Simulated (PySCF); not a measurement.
Level of theory: B3LYP-D3(BJ)/def2-TZVP (PySCF). Isolated molecules, 0 K electronic values unless said otherwise. B3LYP has the VWN-RPA correlation part, as in Gaussian. 

Reference species (SMILES): `CC=C=C=C` (neutral, multiplicity 1).

```
Property          Value
-------------  --------
HOMO–LUMO gap   4.98 eV
LUMO           -1.52 eV
HOMO           -6.50 eV
```

Changed species: `C1=CCC=C1`.

Task: What does the change do to the HOMO–LUMO gap, LUMO and HOMO?

Result: the HOMO–LUMO gap rises by 0.44 eV, to 5.42 eV; the LUMO increases by 0.81 eV, to -0.71 eV; the HOMO goes up by 0.37 eV, to -6.13 eV.
